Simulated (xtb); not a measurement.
ClHg (SMILES [Cl][Hg]), doublet, at a GFN2-xTB geometry (such geometries of metal compounds can be far from the true shape) (the spin is typed, not shown lowest). Base run: GFN2-xTB (xtb).

Geometry (Å):
```xyz
2

Hg     0.0000     0.0000    -0.4600
Cl     0.0000     0.0000     2.1647
```
Charge 0, spin multiplicity 2.
All else is at xtb's defaults.
Base energy -5.35829 Eh.

Each row names what was changed in the base input (with any setting that the change needs).

| change | ΔE vs base (kcal/mol) | SCF cycles | dipole (D) |
|---|---|---|---|
| base | 0.000 | 10 | 1.94 |
| charge = 2; multiplicity = 2 | 896.4 | 15 | - |
| charge = 0; multiplicity = 4 | 210.2 | 12 | 3.03 |
| charge = 1; multiplicity = 3 | 370.8 | 10 | - |
| charge = -1; multiplicity = 1 | -174.2 | 9 | - |
| charge = 1; multiplicity = 1 | 339.3 | 14 | - |
| charge = 0; multiplicity = 6 | 489.5 | 30 | 7.34 |

All states are at the same geometry, so the differences are vertical. In GFN-xTB differences between charges lack an empirical shift and aren't ionisation energies, and spin states lack spin polarisation.
